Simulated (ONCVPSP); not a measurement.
Fr, ONCV: configuration errors across variants

Fr (Z = 87), optimised norm-conserving Vanderbilt (ONCV), made with ONCVPSP 4.0.1 (PBEsol, scalar-relativistic). Core [Xe] 4f14 5d10, reference 6s2 6p6 6d0.5 7s0.5. Waves: 6s+7s: rc 2.75 bohr, ncon 4, nbas 7, qcut 5.8 1/bohr, 3 projectors, debl 1.3 Ha; 6p: rc 3.65 bohr, ncon 5, nbas 10, qcut 3 1/bohr, 2 projectors, debl 1.5 Ha; 6d: rc 4.00 bohr, ncon 4, nbas 7, qcut 2 1/bohr, 1 projector; f scattering state at 0.38 Ha: rc 3.55 bohr, ncon 4, nbas 9, qcut 2.7 1/bohr, 2 projectors, debl 0.5 Ha. Local part: polynomial inside 2.20 bohr (lpopt 5, dvloc0 2 Ha). Core correction: Teter function, fcfact 2.75, rcfact 1.75.

All-electron excitation energies from the reference (eV): (1) 6s2 6p6 6d0 7s1 -0.970; (2) 6s2 6p6 6d0 7s0 3.001; (3) 6s2 6p6 6d0 7s0.5 0.551; (4) 6s2 6p6 6d1 7s0 0.951.

Errors AE − PS in meV (a dash: test not solved or not reliable):

```
    change   (1)   (2)   (3)   (4)  bound ghosts  GHOST(+) flags above zero
      base  +0.7  -5.1  +0.6  -0.9          none                          s
p: rc 2.98  +0.7  -5.1  +0.6  -0.9          none                          s
 p: rc 3.2  +0.7  -5.1  +0.6  -0.9          none                          s
p: rc 3.62  +0.7  -5.1  +0.6  -0.9          none                          s
p: rc 3.88  +0.7  -5.1  +0.6  -0.9          none                          s
p: rc 4.26  +0.7  -5.4  +0.6  -1.0          none                          s
p: rc 4.68  +0.6  -6.5  +0.5  -1.0          none                          s
p: rc 5.06  +0.5  -8.6  +0.4  -1.2          none                          s
p: rc 5.22  +0.4  -9.6  +0.3  -1.3          none                          s
```

Task: Give the same row for: p: rc 2.58.

Result: +0.6, -5.3, +0.6, -1.0; bound ghosts: none; GHOST(+) flags above zero: s.

Run times: 9 timed runs behind this took 7.6 to 11 s of wall time each (median 8.7 s), on one thread (processor not recorded).
